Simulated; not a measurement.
Reactions of AlClF2 (`[F][Al]([F])[Cl]`).

Calculated with an electronic-structure code (gas phase, PBE0-D4/def2-TZVP geometries, no zero-point term in ΔE). CCSD(T)/CBS adds triple-zeta CCSD(T) − MP2 to the extrapolated MP2 energy (def2 sets, frozen cores). Small cases extrapolate CCSD(T) itself. DFT in def2-TZVPP. B3LYP here is the variant with VWN-RPA as its local correlation; programs differ in this. Open shells (•) are unrestricted, without spin–orbit coupling. Spin–orbit coupling would lower the free atoms: a little for Al, Cl, F. For Br, Se outer-core shells are correlated without core-valence functions, so the limit isn't a true one: a few kJ/mol of doubt a bond, and 10 to 20 or more in all where bonds break to atoms. Scalar relativity is left out up to krypton. Each species was taken in one conformer, which may not be the lowest.

```csv
reaction,CCSD(T)/CBS(def2) (kJ/mol)
`[F][Al]([F])[Cl]` + NH₃ → `[NH2][Al]([F])[F]` + HCl,61
`[F][Al]([F])[Cl]` + `C[SeH]` → `C[Se][Al]([F])[F]` + HCl,39
`[F][Al]([F])[Cl]` → Al• + Cl• + 2 F•,1639
`[F][Al]([F])[Cl]` + CH₃SH → `C[S][Al]([F])[F]` + HCl,?
`[F][Al]([F])[Cl]` + CH₃NH₂ → `C[NH][Al]([F])[Cl]` + H–F,80
`[F][Al]([F])[Cl]` + HBr → `[F][Al]([Cl])[Br]` + H–F,?
`[F][Al]([F])[Cl]` + HCl → `[F][Al]([Cl])[Cl]` + H–F,19
`[F][Al]([F])[Cl]` + `O[Si](O)(O)O` → `O[Si](O)(O)[O][Al]([F])[Cl]` + H–F,18
`[F][Al]([F])[Cl]` + `N=C=O` → `O=C=[N][Al]([F])[F]` + HCl,?
`[F][Al]([F])[Cl]` + H₂S → `[F][Al]([SH])[Cl]` + H–F,62
```

Fill in the missing values. (Estimate.)

Computed: `[F][Al]([F])[Cl]` + CH₃SH → `C[S][Al]([F])[F]` + HCl: +48.7 kJ/mol; `[F][Al]([F])[Cl]` + HBr → `[F][Al]([Cl])[Br]` + H–F: +18.3 kJ/mol; `[F][Al]([F])[Cl]` + `N=C=O` → `O=C=[N][Al]([F])[F]` + HCl: +17.4 kJ/mol.

Largest T1 diagnostic: 0.018, for Al•.

Extrapolated directly: `[F][Al]([F])[Cl]` → Al• + Cl• + 2 F•; `[F][Al]([F])[Cl]` + HCl → `[F][Al]([Cl])[Cl]` + H–F; `[F][Al]([F])[Cl]` + `N=C=O` → `O=C=[N][Al]([F])[F]` + HCl.

Wall-clock times of runs on species here (2 to 11 atoms): PBE0-D4/def2-TZVPP single point (20 runs), 0.15 to 15 s each on 2 to 4 threads; PBE0-D4/def2-TZVP vibrational analysis (20 runs), 1.2 s to 4.4 min each on 2 to 4 threads, plus one NVIDIA H100 GPU for one of the runs. They ran on various AMD EPYC, Arm Neoverse and Intel Xeon processors (where recorded). Some hosts and some GPUs were shared, and the program was a development build.
